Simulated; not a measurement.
A set of 12 reactions (substitution), with CCSD(T)/CBS values in kJ/mol:

| reaction | ΔE |
| --- | --- |
| `CN[Si](F)(Cl)OC` + `C[O][GeH]([OH])[F]` → `C[O][GeH]([F])[O]C` + `CO[Si](N)(F)Cl` | 17.1 |
| `CC(=O)C=C(C)C` + `[OH][GeH3]` → `CC(=O)[O][GeH3]` + `C=C(C)C` | -47.2 |
| `C[SiH2]B(F)F` + CH₃NH₂ → `CNC` + `FB(F)[SiH3]` | 68.3 |
| `Cc1cccc(O)c1` + `[F][In]([F])[SH]` → `C[S][In]([F])[F]` + `Oc1ccccc1` | 25.5 |
| `CC=C=N` + `O[SiH3]` → `CO[SiH3]` + `C=C=N` | 56.4 |
| `CCCC#CCCCC` + `[NH2][SbH2]` → `CC[NH][SbH2]` + `CC#CCCCC` | 27.5 |
| `COC[SiH2]O` + HBr → `O[SiH2]CBr` + CH₃OH | -42.6 |
| `COCC=N` + H₂Se → `N=C[SeH]` + `COC` | 8.7 |
| `FCCI` + `OCF` → `FCCOCF` + HI | 38.0 |
| `F/C=C\S` + CH₃OH → `CO/C=C/F` + H₂S | 26.6 |
| `C[S][GeH3]` + `CC(N)S` → `CSC(C)N` + `[SH][GeH3]` | -20.1 |
| `CC1C=N1` + `OBO` → `COBO` + `C1=NC1` | 67.7 |

Calculated with an electronic-structure code (gas phase, PBE0-D4/def2-TZVP geometries, no zero-point term in ΔE). CBS: MP2 limit from def2 TZ/QZ plus the TZ coupled-cluster correction, frozen cores. This one scheme is used for every species. Double bonds are as drawn, so ΔE can hold a change between cis and trans. DFT in def2-TZVPP. B3LYP here is the variant with VWN-RPA as its local correlation; programs differ in this. def2 core potentials past Kr. For Br, Ge, I, In, Sb, Se outer-core shells are correlated without core-valence functions, which leaves a few kJ/mol of doubt a bond. Scalar relativity is left out up to krypton. One conformer a species, not always the lowest.

Problem. Give the mean, mean absolute and largest difference (level minus CCSD(T)/CBS, kJ/mol) for: PBE-D4, B3LYP-D4, ωB97M-V, B2PLYP, PBE, r2SCAN, PBE0, HF/def2-TZVPP, SCS-MP2/def2-TZVPP, CCSD/def2-TZVPP, CCSD(T)/def2-TZVPP, SCS-MP2/def2-QZVPP, MP2/CBS(def2), CCSD/CBS(def2). (Best estimate.)

Solution. The calculation gave: 
| level | mean | mean absolute | largest |
| --- | --- | --- | --- |
| PBE-D4 | -2.2 | 4.0 | -11.9 |
| B3LYP-D4 | -3.6 | 5.0 | -9.9 |
| ωB97M-V | -1.8 | 3.6 | -11.4 |
| B2PLYP | -3.1 | 3.6 | -7.5 |
| PBE | -3.1 | 3.9 | -13.3 |
| r2SCAN | -2.8 | 4.0 | -9.8 |
| PBE0 | -2.0 | 2.6 | -8.2 |
| HF/def2-TZVPP | -6.4 | 8.1 | -19.3 |
| SCS-MP2/def2-TZVPP | -1.3 | 1.8 | -4.2 |
| CCSD/def2-TZVPP | -1.7 | 3.5 | -10.3 |
| CCSD(T)/def2-TZVPP | -1.3 | 2.9 | -7.9 |
| SCS-MP2/def2-QZVPP | -0.5 | 1.2 | -4.3 |
| MP2/CBS(def2) | 2.2 | 4.5 | 10.2 |
| CCSD/CBS(def2) | -0.4 | 0.9 | -2.4 |

The largest T1 diagnostic in the set is 0.016, for `[F][In]([F])[SH]` (customary mark 0.02).

CCSD(T)/CBS is a level of theory with its own doubt, and the functionals carry their triple-zeta basis error, so these figures describe this set and don't rank the functionals.

Wall-clock times of runs on species here (2 to 25 atoms): PBE-D4/def2-TZVPP single point (47 runs), 0.2 to 14 s each on 2 to 4 threads, plus one NVIDIA H100 GPU for 7 of the runs; B97M-V/def2-TZVPP single point (37 runs), 0.55 to 13 s each on 2 to 4 threads, plus one NVIDIA H100 GPU for 4 of the runs; PBE0-D4/def2-TZVP relaxation (47 runs), 0.6 to 79 s each on 2 to 4 threads, plus one NVIDIA H100 GPU for 8 of the runs; PBE0-D4/def2-TZVP vibrational analysis (35 runs), 2.9 s to 3.3 min each on 2 to 4 threads, plus one NVIDIA H100 GPU for 2 of the runs. They ran on various AMD EPYC, Arm Neoverse and Intel Xeon processors (where recorded). Some hosts and some GPUs were shared, so the times are rough. The program was a development build.
